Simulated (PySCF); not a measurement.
Ga(F)2(OH)(NH3) (F2GaH4NO), SMILES N.[OH][Ga]([F])[F] (of its parts, which are bonded in the computed structure), neutral, multiplicity 1.

Geometry optimised at PBE0-D3(BJ)/def2-SVP. The structure was generated by enumeration; whether it is a known compound was not checked. The values are those of a single conformer.

These are PySCF with PBE/def2-TZVP values and carry that method's errors.

Symmetry labels are those of the subgroup Cs that the program uses (full group Cs).

Q: List the valence orbital energies around the gap with their symmetry. (Estimate from the structure and the level; the computed values follow.)

A: 
```json
[
 {"orbital": "HOMO−7", "symmetry": "A'", "energy (eV)": "-9.67"},
 {"orbital": "HOMO−6", "symmetry": "A\"", "energy (eV)": "-9.20"},
 {"orbital": "HOMO−5", "symmetry": "A'", "energy (eV)": "-8.47"},
 {"orbital": "HOMO−4", "symmetry": "A'", "energy (eV)": "-8.10"},
 {"orbital": "HOMO−3", "symmetry": "A\"", "energy (eV)": "-8.07"},
 {"orbital": "HOMO−2", "symmetry": "A\"", "energy (eV)": "-7.91"},
 {"orbital": "HOMO−1", "symmetry": "A'", "energy (eV)": "-7.47"},
 {"orbital": "HOMO", "symmetry": "A\"", "energy (eV)": "-6.72"},
 {"orbital": "LUMO", "symmetry": "A'", "energy (eV)": "-1.36"},
 {"orbital": "LUMO+1", "symmetry": "A'", "energy (eV)": "-0.26"},
 {"orbital": "LUMO+2", "symmetry": "A\"", "energy (eV)": "0.99"},
 {"orbital": "LUMO+3", "symmetry": "A'", "energy (eV)": "1.02"}
]
```
